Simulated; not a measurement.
Kinetic energies: the exact non-interacting value of the Kohn-Sham orbitals and orbital-free approximations, as 100 (|E| - |E exact|)/|E exact|, negative where the magnitude is too small. Species: Og [Rn] 5f14 6d10 7s2 7p6; Mg [Ne] 3s2. Calculated with a radial shooting solver on a logarithmic mesh with Libxc functionals: non-relativistic Kohn-Sham, PBE, spin-polarised, spherical densities, point nucleus. Every spin shell is full or empty, so the densities are truly spherical. Functionals are evaluated on that one density, not self-consistently.

exact (hartree): Og 46322.7; Mg 199.594
Thomas-Fermi: Og -4.08; Mg -7.92
von Weizsacker: Og -68.94; Mg -33.74
TF + vW: Og +26.98; Mg +58.34
TF + vW/9: Og -0.63; Mg -0.56
TF + vW/5: Og +2.13; Mg +5.33
LC94: Og +0.03; Mg +0.07
APBEK: Og +0.04; Mg +0.21
revAPBEK: Og +0.15; Mg +0.64
Perdew 92: Og -0.62; Mg -0.55
Thakkar: Og -0.89; Mg -0.03
Pearson: Og -0.74; Mg -1.99
LKT: Og +13.75; Mg +34.10
PG1: Og +10.68; Mg +27.85
DePristo-Kress: Og -0.21; Mg -0.12
Ernzerhof: Og -0.46; Mg +0.20

Run times: of two timed runs behind this, the shorter took 0.2 s of wall time and the longer 0.55 s, on one thread (processor not recorded).
